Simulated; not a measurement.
Input (RPA@PBE/cc-pV(T+d)Z):
A basis named .json is the Basis Set Exchange file of that set.

Input:
```yaml
crystal:
  periodic: [false, false, false]
  atoms:
    - {symbol: C, position_ang: [-0.82887003, 0.04033910, 0.27540525]}
    - {symbol: C, position_ang: [0.65302642, -0.04629898, -0.02558086]}
    - {symbol: Cl, position_ang: [1.33388926, -1.61785535, 0.59742071]}
    - {symbol: Cl, position_ang: [1.54924575, 1.29747360, 0.81855229]}
    - {symbol: Cl, position_ang: [-1.54790087, -1.30891407, -0.83225821]}
    - {symbol: Cl, position_ang: [-1.33073551, 1.63090185, -0.60926926]}
    - {symbol: H, position_ang: [0.97858506, 0.00845681, -1.06452024]}
basis:
  gaussian:
    orbitals: cc-pV_T+d_Z.json
hamiltonian:
  xc: pbe
total_charge: -1
magnetization: {spin_polarized: false}
correlation: {method: rpa, electrons: outside_noble_gas}
```

End of the output:

```
integrals: 0.55 GiB planned
1392 factors; integrals over basis functions are off by at most 1.2e-3 eV
mean field: 1.99 GiB planned
mean field evaluation 1: about -52158.8735 eV, gradient 3.0e1 eV
mean field evaluation 2: about -52158.8665 eV, gradient 3.0e1 eV
mean field evaluation 4: about -52160.5262 eV, gradient 1.5e1 eV
mean field evaluation 8: about -52161.0067 eV, gradient 3.7e-1 eV
mean field evaluation 16: about -52161.0070 eV, gradient 4.3e-5 eV
mean field -52161.00702247 eV, -1916.8816520753 hartree, gradient 2.9e-6 eV, S^2 0.000000; 0 other end points of the search recorded, 0 dependent functions left out
22 core orbitals not correlated
reference -52091.24964825 eV, -1914.3181158560 hartree; 19, 19 occupied and 189, 189 virtual orbitals, 1392 factors
Total energy: -52139.58648820 eV, -1916.0944619604 hartree
```

It need not be the lowest isomer of its formula. Whether it binds its extra electron was not tested at this geometry.
